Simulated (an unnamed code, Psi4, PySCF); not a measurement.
C$_{4}$H$_{9}$NO (SMILES CC(=O)N(C)C), singlet, at a GFN2-xTB geometry. Base run: PBE0/STO-3G (PySCF).

PySCF was given this input:
```python
from pyscf import gto, scf, dft

mol = gto.M(
    atom='''
C    -1.67732196   -0.50074772   -0.65125544
N    -0.57422778   -0.00792134    0.14175086
C    -0.86869143    0.33280828    1.51208061
C     0.67424499   -0.00386145   -0.38905005
C     1.78455202    0.44966916    0.53412904
O     0.88585823   -0.33651426   -1.53961564
H    -2.44944444    0.26546260   -0.74932265
H    -1.29193779   -0.75297076   -1.63723256
H    -2.11223673   -1.39244003   -0.19336541
H    -0.34513720    1.23939610    1.81400081
H    -0.59346284   -0.47578459    2.19769932
H    -1.93881019    0.51078421    1.60496050
H     2.72960926    0.32720761    0.01256754
H     1.66052237    1.49927813    0.79283406
H     1.79692460   -0.14057928    1.44710246
''',
    basis='sto-3g',
    verbose=3,
)

mf = dft.RKS(mol)
mf.xc = 'pbe0'
mf.kernel()
```

The same geometry, method and basis name were run in the unnamed code and Psi4 and PySCF, at each program's defaults and at the settings that a row names. The base is PySCF at its defaults. Differences at the defaults can come from grids, fitting, cores and function types together.

```json
[
 {"code and settings": "PySCF, defaults (exact integrals, its default grid, spherical functions)", "ΔE vs base (µEh)": "0.0", "basis functions": "39", "E (Eh)": "-283.85242", "SCF cycles": "9", "dipole (D)": "2.72"},
 {"code and settings": "Psi4, defaults (density fitting with its default set, its default grid, spherical functions)", "ΔE vs base (µEh)": "-1654", "basis functions": "39", "E (Eh)": "-283.85408", "SCF cycles": "8", "dipole (D)": "2.72"},
 {"code and settings": "unnamed code, defaults (factorised integrals, its default grid, spherical functions)", "ΔE vs base (µEh)": "8.1", "basis functions": "39", "E (Eh)": "-283.85242", "SCF cycles": "-", "dipole (D)": "-"},
 {"code and settings": "PySCF, density fitting with def2-universal-jkfit", "ΔE vs base (µEh)": "-1673", "basis functions": "39", "E (Eh)": "-283.85410", "SCF cycles": "9", "dipole (D)": "2.72"},
 {"code and settings": "PySCF, fine grid", "ΔE vs base (µEh)": "3.1", "basis functions": "39", "E (Eh)": "-283.85242", "SCF cycles": "9", "dipole (D)": "2.72"},
 {"code and settings": "Psi4, exact integrals, spherical functions, fine grid", "ΔE vs base (µEh)": "3.9", "basis functions": "39", "E (Eh)": "-283.85242", "SCF cycles": "11", "dipole (D)": "2.72"},
 {"code and settings": "unnamed code, high accuracy", "ΔE vs base (µEh)": "3.4", "basis functions": "39", "E (Eh)": "-283.85242", "SCF cycles": "-", "dipole (D)": "-"}
]
```
